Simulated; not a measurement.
A set of 12 reactions (carbene extrusion), with CCSD(T)/CBS values in kJ/mol:

```
                                                                 reaction     ΔE
                         `CB(S)C[SiH3]` → `[CH2]` (triplet) + `[SiH3]CBS`  481.4
                                              `OB(F)CF` → `[CH]F` + `OBF`  400.5
                       `C[SiH2]C(F)S` → `[CH2]` (triplet) + `FC([SiH3])S`  480.8
                         `FCC1=C(F)N1` → `[CH2]` (triplet) + `FC1=C(F)N1`  487.0
                         `C=CN[SiH2]C` → `C=CN[SiH3]` + `[CH2]` (triplet)  482.5
`C[SiH]([SiH3])[NH][AlH2]` → `[CH2]` (triplet) + `[AlH2][NH][SiH2][SiH3]`  481.1
                               `COB(F)Br` → `[CH2]` (triplet) + `OB(F)Br`  383.2
                               `CC[SiH3]` → `C[SiH3]` + `[CH2]` (triplet)  424.1
          `C[CH]([AlH2])[GeH3]` → `[AlH2][CH2][GeH3]` + `[CH2]` (triplet)  416.2
                       `C[SiH2]C(O)F` → `[CH2]` (triplet) + `OC(F)[SiH3]`  482.6
                         `BC(C)[SiH2]S` → `[CH2]` (triplet) + `BC[SiH2]S`  422.5
                       `BN(C)[SiH2]Cl` → `BN[SiH2]Cl` + `[CH2]` (triplet)  403.7
```

Computed with an electronic-structure code on PBE0-D4/def2-TZVP structures; ΔE is electronic, products minus reactants. CBS: MP2 limit from def2 TZ/QZ plus the TZ coupled-cluster correction, frozen cores. This one scheme is used for every species. Functionals use def2-TZVPP. B3LYP here is the variant with VWN-RPA as its local correlation; programs differ in this. Triplets are unrestricted, without spin–orbit coupling. For Br, Ge outer-core shells are correlated without core-valence functions, which leaves a few kJ/mol of doubt a bond. Scalar relativity is left out up to krypton. Each species was taken in one conformer, which may not be the lowest.

(1) Give the mean, mean absolute and largest difference (level minus CCSD(T)/CBS, kJ/mol) for: PBE-D4, PBE0-D4, B3LYP-D4, ωB97M-V, r2SCAN, PBE0, HF/def2-TZVPP, MP2/def2-TZVPP, SCS-MP2/def2-TZVPP, CCSD/def2-TZVPP, CCSD(T)/def2-TZVPP, HF/def2-QZVPP, SCS-MP2/def2-QZVPP, HF/CBS(def2). (An estimate is asked.)

The largest T1 diagnostic in the set is 0.018, for `[CH]F` (customary mark 0.02).

CCSD(T)/CBS is a level of theory with its own doubt, and the functionals carry their triple-zeta basis error, so these figures describe this set and don't rank the functionals.

## Answers

(1) Computed: 
```tsv
level	mean	mean absolute	largest
PBE-D4	7.7	7.7	17.2
PBE0-D4	0.1	4.2	26.1
B3LYP-D4	-6.2	6.3	-9.0
ωB97M-V	2.6	2.6	4.0
r2SCAN	-19.6	23.5	-27.5
PBE0	-6.1	9.7	21.6
HF/def2-TZVPP	-142.1	142.1	-161.3
MP2/def2-TZVPP	3.4	3.7	18.7
SCS-MP2/def2-TZVPP	1.1	1.3	4.7
CCSD/def2-TZVPP	-22.2	22.2	-24.9
CCSD(T)/def2-TZVPP	-11.3	11.3	-12.7
HF/def2-QZVPP	-142.1	142.1	-161.3
SCS-MP2/def2-QZVPP	8.7	8.7	12.4
HF/CBS(def2)	-142.1	142.1	-161.3
```

Wall-clock times of runs on species here (3 to 15 atoms): PBE-D4/def2-TZVPP single point (26 runs), 0.5 to 4.2 s each on 2 to 4 threads, plus one NVIDIA H100 GPU for 2 of the runs; B97M-V/def2-TZVPP single point (19 runs), 1.1 to 16 s each on 2 to 4 threads; MP2/def2-QZVPP single point (21 runs), 3.6 to 37 s each on 2 to 4 threads, plus one NVIDIA H100 GPU for 2 of the runs; PBE0-D4/def2-TZVP vibrational analysis (19 runs), 1.9 s to 3.7 min each on 2 to 4 threads, plus one NVIDIA H100 GPU for one of the runs. They ran on various AMD EPYC, Arm Neoverse and Intel Xeon processors (where recorded). Some hosts and some GPUs were shared, and the program was a development build.
